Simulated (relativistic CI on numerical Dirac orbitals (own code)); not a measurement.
**Calculated levels, Fm XLVI**

These numbers are calculated, not measured: Dirac-Coulomb-Breit CI, KLI orbitals optimised for each configuration, model QED, unscaled Slater integrals (own radial code, finite nucleus).

Configurations in the expansion (outside the closed core [Ar] 3d10): 4s2.4p6.4d10.4f9, 4s2.4p6.4d9.4f10, 4s2.4p6.4d10.4f8.5s, 4s2.4p6.4d8.4f11, 4s2.4p5.4d10.4f10, 4s2.4p6.4d10.4f7.5s2, 4s2.4p6.4d10.4f8.5p, 4s2.4p6.4d10.4f8.5d, 4s.4p6.4d10.4f10, 4p6.4d10.4f11, 4s.4p5.4d10.4f11, 4p6.4d10.4f9.5s2. Levels of other configurations are missing.

The lowest level is 4s2.4p6.4d10.4f9 4I°_15/2, with 39 % of that term; Hund's rules for 4s2.4p6.4d10.4f9 give 6H° with J = 15/2, of which the calculation keeps J, while another term leads.

```csv
No.,Configuration,Term,J,E (eV),%,Landé g,jj configuration (%)
1,4s2.4p6.4d10.4f9,4I°,15/2,0.0000,39,1.194,4f7/2^3 (93)
2,4s2.4p6.4d10.4f9,4F°,9/2,4.1640,37,1.204,4f7/2^3 (94)
3,4s2.4p6.4d10.4f9,4G°,11/2,5.7783,41,1.210,4f7/2^3 (90)
4,4s2.4p6.4d10.4f9,2P°,3/2,7.7761,28,1.175,4f7/2^3 (96)
5,4s2.4p6.4d10.4f9,2D°,5/2,13.0661,28,1.126,4f7/2^3 (88)
6,4s2.4p6.4d10.4f9,2F°,7/2,14.9400,30,1.174,4f7/2^3 (77)
7,4s2.4p6.4d10.4f9,6H°,13/2,17.8835,58,1.194,4f5/2^5 4f7/2^4 (93)
8,4s2.4p6.4d10.4f9,6H°,15/2,19.6157,39,1.114,4f5/2^5 4f7/2^4 (90)
9,4s2.4p6.4d10.4f9,6F°,11/2,20.8558,41,1.295,4f5/2^5 4f7/2^4 (91)
10,4s2.4p6.4d10.4f9,4F°,7/2,21.5513,33,1.126,4f5/2^5 4f7/2^4 (95)
11,4s2.4p6.4d10.4f9,6F°,9/2,21.9330,27,1.160,4f5/2^5 4f7/2^4 (92)
12,4s2.4p6.4d10.4f9,4K°,17/2,23.5522,47,1.101,4f5/2^5 4f7/2^4 (99)
13,4s2.4p6.4d10.4f9,4D°,1/2,23.9122,52,0.215,4f5/2^5 4f7/2^4 (96)
14,4s2.4p6.4d10.4f9,4M°,21/2,24.4624,57,1.088,4f5/2^5 4f7/2^4 (97)
15,4s2.4p6.4d10.4f9,4D°,5/2,24.5494,41,1.292,4f5/2^5 4f7/2^4 (93)
16,4s2.4p6.4d10.4f9,4L°,19/2,24.7002,50,1.094,4f5/2^5 4f7/2^4 (98)
17,4s2.4p6.4d10.4f9,4H°,13/2,26.9925,33,1.084,4f5/2^5 4f7/2^4 (95)
18,4s2.4p6.4d10.4f9,2I°,11/2,27.4943,24,1.071,4f5/2^5 4f7/2^4 (88)
19,4s2.4p6.4d10.4f9,2H°,9/2,27.7300,26,1.056,4f5/2^5 4f7/2^4 (90)
20,4s2.4p6.4d10.4f9,4G°,5/2,27.9152,26,1.061,4f5/2^5 4f7/2^4 (88)
21,4s2.4p6.4d10.4f9,4P°,3/2,28.8510,32,1.392,4f5/2^5 4f7/2^4 (96)
22,4s2.4p6.4d10.4f9,2K°,15/2,29.5338,40,1.056,4f5/2^5 4f7/2^4 (96)
23,4s2.4p6.4d10.4f9,6P°,7/2,29.9756,26,1.294,4f5/2^5 4f7/2^4 (83)
24,4s2.4p6.4d10.4f9,2H°,9/2,30.2505,36,0.984,4f5/2^5 4f7/2^4 (96)
25,4s2.4p6.4d10.4f9,2D°,3/2,31.0716,36,0.817,4f5/2^5 4f7/2^4 (93)
26,4s2.4p6.4d10.4f9,2F°,5/2,31.3218,32,0.943,4f5/2^5 4f7/2^4 (95)
27,4s2.4p6.4d10.4f9,4G°,7/2,31.6066,31,1.057,4f5/2^5 4f7/2^4 (90)
28,4s2.4p6.4d10.4f9,2H°,11/2,32.2227,29,1.082,4f5/2^5 4f7/2^4 (85)
29,4s2.4p6.4d10.4f9,2I°,13/2,33.3870,43,1.048,4f5/2^5 4f7/2^4 (95)
30,4s2.4p6.4d10.4f9,2L°,17/2,36.2135,43,1.057,4f5/2^5 4f7/2^4 (83)
```

Energies count from the lowest computed level; ° marks odd parity. Filled j subshells are mostly left out of the jj labels.

The mean weight of the leading LS term, summed over parents, in these 30 levels is 37 %, and that of the leading jj configuration (from the same eigenvectors) 92 %, so jj coupling describes them better and the LS labels are nominal.

At this charge energies of transitions that change n are usually good to better than 1 %, and those within a shell (Δn = 0) to a few per cent.

LS names give the leading component of a level, which can be under half, so a name can repeat, a term be missing and a line seem to break the LS rules.

Run time: the calculation behind this took 19 s (wall time) on one thread (processor not recorded).
